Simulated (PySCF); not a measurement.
**[Cm(CH3)2]+: from a saddle point downhill**

PySCF 2.14.0, UKS PBE0, Cm Stuttgart RSC 1997 with ECP60, C def2-SVP, H def2-SVP; non-relativistic Hamiltonian with scalar-relativistic core potentials where named; density fitting; no spin-orbit coupling. Relaxed within the symmetry of its start, the geometry (D3d) is

```xyz
9

Cm    0.0000    0.0000    0.0000
C     0.0000    0.0000    2.4059
H    -0.8868   -0.5120    2.8261
H     0.8868   -0.5120    2.8261
H     0.0000    1.0241    2.8261
C     0.0000    0.0000   -2.4059
H    -0.8868    0.5120   -2.8261
H     0.8868    0.5120   -2.8261
H     0.0000   -1.0241   -2.8261
```

and its lowest harmonic modes are -351, -351, 8, 164, 164, 321 cm⁻¹ (negative: unstable; uncertain by 10 to 30 cm⁻¹). It was moved along the lowest mode and relaxed again.

(1) Where does it end, and how much lower?

(2) How do the contacts change?

(3) Is the end a minimum?

Open shells may have lower solutions than the one found.

State: octet.

## Answers

(1) In C1, 1.602 eV lower, after 41 steps:
```xyz
9

Cm   -1.0178    1.1370    0.0000
C     0.0545    0.0224    1.6753
H    -0.5124   -0.8788    1.9788
H     1.0543   -0.3197    1.3530
H     0.1769    0.6522    2.5771
C    -0.0277   -0.0460   -1.6792
H    -0.4294    0.2158   -2.6760
H     1.0641    0.1303   -1.6987
H    -0.1680   -1.1332   -1.5302
```

(2) 
```tsv
contact	saddle (Å)	end (Å)
Cm1–C2 (CH3)	2.406	2.280
Cm1–C6 (CH3)	2.406	2.280
```


(3) Yes; lowest modes 68, 84, 150, 394, 410, 420 cm⁻¹.

Time and hardware: 4 timed runs behind this (inputs of 9 atoms) took 48 s to 7.1 min of wall time each, on 4 threads of Arm Neoverse V1. The hosts were shared with other jobs.
